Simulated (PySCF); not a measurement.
Al₂H₈N₂, neutral, multiplicity 1. Atoms are numbered in the order given.

```xyz
12

Al     0.0000     0.0000     1.4302
Al     0.0000     0.0000    -1.4302
N      0.0000     1.3637     0.0000
H      0.8173     1.9781     0.0000
H     -0.8173     1.9781     0.0000
H     -1.4002     0.0000     2.1826
H      1.4002     0.0000     2.1826
N      0.0000    -1.3637     0.0000
H      0.8173    -1.9781     0.0000
H     -0.8173    -1.9781     0.0000
H     -1.4002     0.0000    -2.1826
H      1.4002     0.0000    -2.1826
```
Charge 0, spin multiplicity 1.

The structure is a stationary point at B3LYP-D3(BJ)/def2-SVP. The isomer is the one that the SMILES or the coordinates give; other isomers of the formula were not compared.

Calculation: HF/pcSseg-1 in PySCF.

GIAO shieldings, no solvent; atoms alike by connectivity are averaged. δ = σ(ref) − σ: ¹⁵N against NH3 (σ = 267.3 ppm); ¹H against TMS (σ = 31.99 ppm), references at their B3LYP-D3(BJ)/def2-TZVP geometries, non-relativistic.

```csv
nucleus,atoms,count,δ (ppm)
¹⁵N,"N3, N8",2,19.0
¹H,"H6, H7, H11, H12",4,4.13
¹H,"H4, H5, H9, H10",4,1.30
```
